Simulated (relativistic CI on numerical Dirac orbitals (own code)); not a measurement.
## Forbidden transitions in Rg LXXXIV

Calculated at this level of theory: Dirac-Coulomb-Breit CI, separate exchange-only KLI orbitals for each configuration, model QED (radiative potential, 1s self-energy scaled to tabulated hydrogen-like ionisation energies up to Z = 110 and extrapolated), unscaled Slater integrals (own radial code, finite nucleus).

Configuration list (outside the closed core [Ne] 3s2): 3p⁶3d¹⁰, 3p⁶3d⁹4s, 3p⁶3d⁹4p, 3p⁶3d⁹4d, 3p⁵3d¹⁰4s, 3p⁶3d⁹4f, 3p⁶3d⁸4s², 3p⁵3d¹⁰4p, 3p⁶3d⁸4s4p, 3p⁶3d⁸4s4d, 3p⁶3d⁹5s, 3p⁶3d⁸4p², 3p⁵3d¹⁰4d, 3p⁵3d⁹4s², 3p⁶3d⁹5p, 3p⁵3d¹⁰4f. Levels of other configurations are missing.

| λ vac (nm) | Lower | Upper | Type | A (s⁻¹) | log gf |
| --- | --- | --- | --- | --- | --- |
| 0.17825 | 3p⁶3d¹⁰ ¹S0 [1] | 3p⁵3d¹⁰4f ¹D2 [79] | E2 | 1.14e+13 | -1.57 |
| 0.18001 | 3p⁶3d¹⁰ ¹S0 [1] | 3p⁵3d¹⁰4f ³D2 [74] | E2 | 4.92e+11 | -2.92 |
| 0.20877 | 3p⁶3d¹⁰ ¹S0 [1] | 3p⁶3d⁹4d ³D2 [50] | E2 | 1.56e+11 | -3.29 |
| 0.21350 | 3p⁶3d¹⁰ ¹S0 [1] | 3p⁶3d⁹4f ¹D°2 [42] | M2 | 6.86e+10 | -3.63 |
| 0.22598 | 3p⁶3d¹⁰ ¹S0 [1] | 3p⁶3d⁹4d ¹D2 [26] | E2 | 5.99e+11 | -2.64 |
| 0.23747 | 3p⁶3d¹⁰ ¹S0 [1] | 3p⁵3d¹⁰4p ³D2 [17] | E2 | 6.60e+11 | -2.55 |
| 0.28130 | 3p⁶3d⁹4s ¹D2 [3] | 3p⁶3d⁸4s² ¹G4 [118] | E2 | 8.20e+10 | -3.06 |
| 0.28139 | 3p⁶3d⁹4s ³D3 [2] | 3p⁶3d⁸4s² ³P2 [117] | E2 | 9.54e+10 | -3.25 |
| 0.28192 | 3p⁶3d⁹4s ³D2 [7] | 3p⁶3d⁸4s² ³F2 [140] | E2 | 1.64e+11 | -3.01 |
| 0.28193 | 3p⁶3d⁹4p ³F°3 [5] | 3p⁶3d⁸4s4p ³H°5 [129] | E2 | 9.50e+10 | -2.90 |
| 0.28247 | 3p⁶3d⁹4s ³D3 [2] | 3p⁶3d⁸4s² ³F3 [115] | E2 | 6.90e+10 | -3.24 |
| 0.28518 | 3p⁶3d¹⁰ ¹S0 [1] | 3p⁶3d⁹4s ³D2 [7] | E2 | 9.07e+10 | -3.26 |
| 0.31362 | 3p⁶3d⁹4s ³D2 [7] | 3p⁶3d⁸4s² ¹G4 [118] | E2 | 9.33e+10 | -2.91 |
| 0.31405 | 3p⁶3d⁹4s ¹D2 [3] | 3p⁶3d⁸4s² ¹D2 [96] | E2 | 1.47e+11 | -2.96 |
| 0.31463 | 3p⁶3d⁹4p ³F°3 [5] | 3p⁶3d⁸4s4p ¹D°2 [105] | E2 | 1.15e+11 | -3.07 |
| 0.31509 | 3p⁶3d⁹4s ³D3 [2] | 3p⁶3d⁸4s² ³F4 [95] | E2 | 1.23e+11 | -2.78 |
| 0.31541 | 3p⁶3d⁹4s ¹D2 [3] | 3p⁶3d⁸4s² ³F4 [95] | E2 | 5.74e+10 | -3.11 |
| 0.31576 | 3p⁶3d⁹4p ³P°2 [4] | 3p⁶3d⁸4s4p ³D°3 [103] | E2 | 1.51e+11 | -2.80 |
| 0.31594 | 3p⁶3d⁹4p ³F°3 [5] | 3p⁶3d⁸4s4p ³F°4 [102] | E2 | 1.36e+11 | -2.74 |
| 0.31844 | 3p⁶3d¹⁰ ¹S0 [1] | 3p⁶3d⁹4s ¹D2 [3] | E2 | 1.08e+11 | -3.09 |

Terms are leading LS components. Brackets give the number of a level in order of energy, since labels repeat. The list gives strong lines, with weight on those to low levels, among the lowest 200 of 465 levels, so that lines to higher ones, which can be the strongest, are missing. Levels whose partners in the same complex of configurations lie outside the list can be far off, and so can their lines. Rates are taken at the computed energies, electric ones in the length gauge.

At this charge energies of transitions that change n are usually good to better than 1 %, and those within a shell (Δn = 0) to a few per cent.

LS names give the leading component of a level, which can be under half, so a name can repeat, a term be missing and a line seem to break the LS rules.

Cost: the calculation behind this took 0.75 s of wall time on one thread (processor not recorded).
